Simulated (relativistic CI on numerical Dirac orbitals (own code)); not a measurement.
Po LVIII: computed level list

These numbers are calculated, not measured: Dirac-Coulomb-Breit CI, separate exchange-only KLI orbitals for each configuration, a model potential for QED, unscaled Slater integrals (own radial code, finite nucleus).

CI space (outside the closed core [Ne]): 3s²3p⁶3d⁹, 3s²3p⁵3d¹⁰, 3s3p⁶3d¹⁰, 3s²3p⁶3d⁸4s, 3s²3p⁶3d⁸4p, 3s²3p⁴3d¹⁰4s, 3s²3p⁶3d⁸4d, 3s²3p⁴3d¹⁰4p, 3s²3p⁵3d⁹4s, 3s²3p⁶3d⁸4f, 3s²3p⁴3d¹⁰4d, 3s²3p⁵3d⁹4p, 3s3p⁵3d¹⁰4s, 3s²3p⁶3d⁷4s², 3s3p⁵3d¹⁰4p, 3s²3p⁵3d⁹4d. Levels of other configurations are missing.

| No. | Configuration | Term | J | E (Ry) | % | Landé g | jj configuration (%) |
| --- | --- | --- | --- | --- | --- | --- | --- |
| 41 | 3s²3p⁶3d⁸4p | ²P° | 1/2 | 188.437 | 60 | 0.994 | 3d5/2^4 4p3/2 (99) |
| 42 | 3s²3p⁶3d⁸4p | ²P° | 3/2 | 188.516 | 52 | 1.204 | 3d5/2^4 4p3/2 (99) |
| 43 | 3s²3p⁶3d⁸4p | ²P° | 3/2 | 190.131 | 53 | 1.331 | 3d5/2^4 4p3/2 (99) |
| 44 | 3s²3p⁶3d⁸4p | ⁴G° | 5/2 | 190.601 | 46 | 0.775 | 3d3/2^2 3d5/2^6 4p1/2 (100) |
| 45 | 3s²3p⁶3d⁸4p | ²D° | 3/2 | 191.007 | 40 | 0.835 | 3d3/2^2 3d5/2^6 4p1/2 (99) |
| 46 | 3s²3p⁶3d⁸4p | ²P° | 1/2 | 192.883 | 57 | 0.655 | 3d3/2^2 3d5/2^6 4p1/2 (99) |
| 47 | 3s²3p⁶3d⁸4p | ⁴G° | 9/2 | 196.273 | 68 | 1.155 | 3d3/2^3 3d5/2^5 4p3/2 (100) |
| 48 | 3s²3p⁶3d⁸4p | ⁴D° | 5/2 | 196.327 | 45 | 1.113 | 3d3/2^3 3d5/2^5 4p3/2 (100) |
| 49 | 3s²3p⁶3d⁸4p | ⁴F° | 7/2 | 196.426 | 58 | 1.146 | 3d3/2^3 3d5/2^5 4p3/2 (100) |
| 50 | 3s²3p⁶3d⁸4p | ⁴D° | 3/2 | 196.459 | 48 | 0.951 | 3d3/2^3 3d5/2^5 4p3/2 (99) |
| 51 | 3s²3p⁶3d⁸4p | ⁴P° | 5/2 | 197.057 | 44 | 1.261 | 3d3/2^3 3d5/2^5 4p3/2 (100) |
| 52 | 3s²3p⁶3d⁸4p | ⁴D° | 7/2 | 197.152 | 45 | 1.183 | 3d3/2^3 3d5/2^5 4p3/2 (99) |
| 53 | 3s²3p⁶3d⁸4p | ²D° | 3/2 | 197.306 | 34 | 1.056 | 3d3/2^3 3d5/2^5 4p3/2 (99) |
| 54 | 3s²3p⁶3d⁸4p | ²P° | 1/2 | 197.364 | 39 | 0.797 | 3d3/2^3 3d5/2^5 4p3/2 (98) |
| 55 | 3s²3p⁶3d⁸4p | ²H° | 11/2 | 197.398 | 85 | 1.106 | 3d3/2^3 3d5/2^5 4p3/2 (100) |
| 56 | 3s²3p⁶3d⁸4p | ²F° | 5/2 | 197.527 | 81 | 0.901 | 3d3/2^3 3d5/2^5 4p3/2 (99) |
| 57 | 3s²3p⁶3d⁸4p | ²P° | 1/2 | 197.730 | 44 | 1.353 | 3d3/2^3 3d5/2^5 4p3/2 (99) |
| 58 | 3s²3p⁶3d⁸4p | ⁴D° | 5/2 | 197.751 | 57 | 1.295 | 3d3/2^3 3d5/2^5 4p3/2 (100) |
| 59 | 3s²3p⁶3d⁸4p | ²G° | 7/2 | 197.785 | 49 | 1.028 | 3d3/2^3 3d5/2^5 4p3/2 (99) |
| 60 | 3s²3p⁶3d⁸4p | ⁴S° | 3/2 | 197.952 | 40 | 1.468 | 3d3/2^3 3d5/2^5 4p3/2 (100) |
| 61 | 3s²3p⁶3d⁸4p | ²G° | 9/2 | 197.976 | 69 | 1.076 | 3d3/2^3 3d5/2^5 4p3/2 (99) |
| 62 | 3s²3p⁶3d⁸4d | ⁴P | 5/2 | 199.965 | 39 | 1.353 | 3d5/2^4 4d3/2 (98) |
| 63 | 3s²3p⁶3d⁸4d | ⁴D | 7/2 | 200.236 | 33 | 1.216 | 3d5/2^4 4d3/2 (98) |
| 64 | 3s²3p⁶3d⁸4d | ²H | 11/2 | 200.308 | 46 | 1.086 | 3d5/2^4 4d3/2 (100) |
| 65 | 3s²3p⁶3d⁸4d | ⁴G | 9/2 | 200.506 | 32 | 1.134 | 3d5/2^4 4d3/2 (99) |
| 66 | 3s²3p⁶3d⁸4d | ²D | 3/2 | 200.895 | 48 | 1.047 | 3d5/2^4 4d3/2 (97) |
| 67 | 3s²3p⁶3d⁸4d | ²F | 5/2 | 200.998 | 40 | 1.069 | 3d5/2^4 4d3/2 (99) |
| 68 | 3s²3p⁶3d⁸4d | ²G | 7/2 | 201.297 | 42 | 1.026 | 3d5/2^4 4d3/2 (99) |
| 69 | 3s²3p⁶3d⁸4d | ²P | 1/2 | 201.392 | 36 | 1.507 | 3d5/2^4 4d3/2 (99) |
| 70 | 3s²3p⁶3d⁸4d | ²D | 3/2 | 202.962 | 56 | 0.844 | 3d5/2^4 4d3/2 (95) |
| 71 | 3s²3p⁶3d⁸4d | ⁴H | 13/2 | 203.385 | 84 | 1.195 | 3d5/2^4 4d5/2 (100) |
| 72 | 3s²3p⁶3d⁸4d | ²P | 3/2 | 203.448 | 53 | 1.187 | 3d5/2^4 4d5/2 (96) |
| 73 | 3s²3p⁶3d⁸4d | ²F | 7/2 | 203.471 | 54 | 1.180 | 3d5/2^4 4d5/2 (98) |
| 74 | 3s²3p⁶3d⁸4d | ⁴G | 11/2 | 203.621 | 67 | 1.198 | 3d5/2^4 4d5/2 (99) |
| 75 | 3s²3p⁶3d⁸4d | ⁴F | 9/2 | 203.853 | 47 | 1.191 | 3d5/2^4 4d5/2 (99) |
| 76 | 3s²3p⁶3d⁸4d | ²D | 5/2 | 204.070 | 51 | 1.184 | 3d5/2^4 4d5/2 (99) |
| 77 | 3s²3p⁵3d⁹4s | ⁴F° | 9/2 | 204.137 | 99 | 1.319 | 3p3/2^3 3d5/2^5 4s (99) |
| 78 | 3s²3p⁶3d⁸4d | ²F | 7/2 | 204.338 | 52 | 1.182 | 3d5/2^4 4d5/2 (99) |
| 79 | 3s²3p⁵3d⁹4s | ²F° | 7/2 | 204.550 | 73 | 1.153 | 3p3/2^3 3d5/2^5 4s (100) |
| 80 | 3s²3p⁶3d⁸4d | ²G | 9/2 | 204.588 | 46 | 1.185 | 3d5/2^4 4d5/2 (100) |
| 81 | 3s²3p⁶3d⁸4d | ²P | 1/2 | 204.682 | 50 | 1.274 | 3d5/2^4 4d5/2 (99) |
| 82 | 3s²3p⁶3d⁸4d | ²P | 3/2 | 204.804 | 49 | 1.186 | 3d5/2^4 4d5/2 (97) |
| 83 | 3s²3p⁵3d⁹4s | ²D° | 5/2 | 205.172 | 51 | 1.338 | 3p3/2^3 3d5/2^5 4s (99) |
| 84 | 3s²3p⁵3d⁹4s | ²D° | 3/2 | 205.305 | 54 | 1.009 | 3p3/2^3 3d5/2^5 4s (99) |
| 85 | 3s²3p⁶3d⁸4p | ⁴F° | 3/2 | 205.770 | 28 | 0.911 | 3d3/2^2 3d5/2^6 4p3/2 (99) |

Energies count from the lowest computed level; ° marks odd parity. Filled j subshells are mostly left out of the jj labels.

The mean weight of the leading LS term, summed over parents, in these 45 levels is 52 %, and that of the leading jj configuration (from the same eigenvectors) 99 %, so the LS labels are nominal.

At this charge energies of transitions that change n are usually good to better than 1 %, and those within a shell (Δn = 0) to a few per cent.

LS names give the leading component of a level, which can be under half, so a name can repeat, a term be missing and a line seem to break the LS rules.

The calculation behind this took 0.79 s (wall time) on one thread (processor not recorded).
